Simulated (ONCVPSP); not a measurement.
Pseudopotential generation for caesium (Cs): ONCV, PBE, scalar-relativistic.

ONCVPSP 4.0.1 was run on this input:

```
# ATOM AND REFERENCE CONFIGURATION
# atsym  z   nc   nv     iexc    psfile
  Cs 55.00   11    1        4      upf
#
#   n    l    f
    1    0    2.00
    2    0    2.00
    2    1    6.00
    3    0    2.00
    3    1    6.00
    3    2   10.00
    4    0    2.00
    4    1    6.00
    4    2   10.00
    5    0    2.00
    5    1    6.00
    6    1    1.00
#
# PSEUDOPOTENTIAL AND OPTIMIZATION
# lmax
    3
#
#   l,   rc,      ep,       ncon, nbas, qcut
    0    3.00    0.03    4    7    2.50
    1    3.50    0.00    5    9    1.90
    2    3.40    0.34    3    6    2.90
    3    3.45    0.40    4    7    3.10
#
# LOCAL POTENTIAL
# lloc, lpopt,  rc(5),   dvloc0
    4    5    1.95    0.00
#
# VANDERBILT-KLEINMAN-BYLANDER PROJECTORs
# l, nproj, debl
    0    2    1.50
    1    2    2.50
    2    2    1.70
    3    3    0.80
#
# MODEL CORE CHARGE
# icmod, fcfact, rcfact
    0    0.00    0.00
#
# LOG DERIVATIVE ANALYSIS
# epsh1, epsh2, depsh
   -2.00    5.00    0.02
#
# OUTPUT GRID
# rlmax, drl
    6.00    0.01
#
# TEST CONFIGURATIONS
# ncnf
    4
# nvcnf
#   n    l    f
    2
    6    1    0.00
    6    0    1.00
#
    2
    6    1    0.00
    6    0    0.50
#
    2
    6    1    0.00
    5    2    1.00
#
    3
    6    1    0.00
    5    2    0.50
    6    0    0.50
#
```

Command:

```bash
oncvpsp.x < Cs.dat > Cs.out
```

Output (shortened: citation, most of the input echo, consistency checks and plot data are left out):

```
ONCVPSP  (Optimized Norm-Conservinng Vanderbilt PSeudopotential)
scalar-relativistic version 4.0.1

#   n    l    f        energy (Ha)
    1    0    2.00    -1.3156783E+03
    2    0    2.00    -2.0641634E+02
    2    1    6.00    -1.8516359E+02
    3    0    2.00    -4.2949961E+01
    3    1    6.00    -3.6111626E+01
    3    2   10.00    -2.6077535E+01
    4    0    2.00    -8.1424288E+00
    4    1    6.00    -5.9564933E+00
    4    2   10.00    -2.7753078E+00
    5    0    2.00    -1.0287497E+00
    5    1    6.00    -5.4196213E-01
    6    1    1.00    -4.7606699E-02

Reference configufation results
  iterations    30
  all-electron total energy (Ha)   -7.78687993D+03

Begin loop to  construct optimized pseudo wave functions
and semi-local pseudopoentials for all angular momenta

   Wellstate for l =  0  n =  6
     eigenvalue =   0.0300
     asymptotic potential =   0.5300
     half-point radius =  5.1953

   Wellstate for l =  0  n =  8
     eigenvalue =   1.5300
     asymptotic potential =   2.0300
     half-point radius =  5.7016

Calculating optimized projector #   1

 for l=   0

    Fraction of norm inside rc  0.207782
    Optimizing pswf for qcut=   2.50 a_B^-1,  ecut=   3.13 Ha

optimize: ERROR ps0norm > uunorm, code will stop
```

The run stopped because the continuity conditions at rc already need more norm inside rc than the all-electron wave has, so norm conservation cannot be met.

The run took about 0.51 s on one core of a shared server CPU.
